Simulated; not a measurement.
The numbers below are computed, except where a source is named.
All-electron atom: Zr II in [Kr] 4d3 (not the ground configuration). Level of theory: Dirac Kohn-Sham, PBEsol, spin-unpolarised, spherical densities, finite nucleus; open shells fill j = l - 1/2 first; Fermi nuclear charge, rms radius 4.2694 fm (a radial shooting solver on a logarithmic mesh with Libxc functionals).

X-ray form factor f0, the Fourier transform of the density (f0(0) = 39):

sin(theta)/lambda (1/angstrom)  f0 (electrons)
0.05                                    38.291
0.1                                     36.459
0.15                                    34.077
0.2                                     31.584
0.25                                    29.213
0.3                                     27.068
0.4                                     23.542
0.5                                     20.858
0.6                                     18.682
0.8                                     14.997
1                                       11.891
1.25                                     9.027
1.5                                      7.260
2                                        5.565

Timing: the calculation behind this took 0.1 s of wall time on one thread (processor not recorded).
